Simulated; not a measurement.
Reaction (formal exchange of groups at a B–O bond): `BOB[SiH2][AlH2]` + `[SiH3][SiH2]Cl` → `B[SiH2][SiH2]Cl` + `OB[SiH2][AlH2]`

Calculated with an electronic-structure code (gas phase, PBE0-D4/def2-TZVP geometries, no zero-point term in ΔE). CBS: MP2 limit from def2 TZ/QZ plus the TZ coupled-cluster correction, frozen cores. DFT in def2-TZVPP. HSE06 is defined as in plane-wave codes. Each species was taken in one conformer, which may not be the lowest. Close contacts that the SMILES don't draw, and that count in the energies: Cl···B 2.28 Å in `B[SiH2][SiH2]Cl`.

(1) Is it downhill or uphill in electronic energy at CCSD(T)/CBS, and by how much? (Best estimate.)

(2) What do these levels give: HSE06-D4, BHLYP-D4, CAM-B3LYP, MP2/def2-TZVPP, SCS-MP2/def2-QZVPP, CCSD/CBS(def2)? (An estimate is asked.)

Largest T1 diagnostic among the species: 0.017.

## Answers

(1) Computed: Uphill: ΔE = +32.4 kcal/mol.

(2) The calculation gave: HSE06-D4 29.7, BHLYP-D4 37.2, CAM-B3LYP 37.4, MP2/def2-TZVPP 31.8, SCS-MP2/def2-QZVPP 34.7, CCSD/CBS(def2) 34.2 kcal/mol.

The D4 term adds −1.8 kcal/mol with B3LYP and −0.8 kcal/mol with PBE0; it sums over pairs of atoms, weighted by their polarisabilities, and B3LYP, whose exchange is more repulsive, gets the larger term. From BLYP to BHLYP (50 % exact exchange), in def2-TZVPP and without D4, ΔE moves by +1.7 kcal/mol. At CCSD(T), def2-SVP lies +2.8 kcal/mol from the extrapolated value and def2-TZVPP −0.4 kcal/mol.

B3LYP here is the variant with VWN-RPA as its local correlation; programs differ in this.

Wall-clock times of runs on species here (8 to 12 atoms): CCSD(T)/def2-SVP single point (4 runs), 1.2 to 3.9 s each; PBE0-D4/def2-TZVPP single point (4 runs), 1.4 to 5.5 s each; PBE0-D4/def2-TZVP relaxation (4 runs), 17 s to 2.9 min each; PBE0-D4/def2-TZVP vibrational analysis (4 runs), 63 s to 3.5 min each. They ran on 2 to 4 threads of various AMD EPYC and Arm Neoverse processors (where recorded). Some hosts were shared, and the program was a development build.
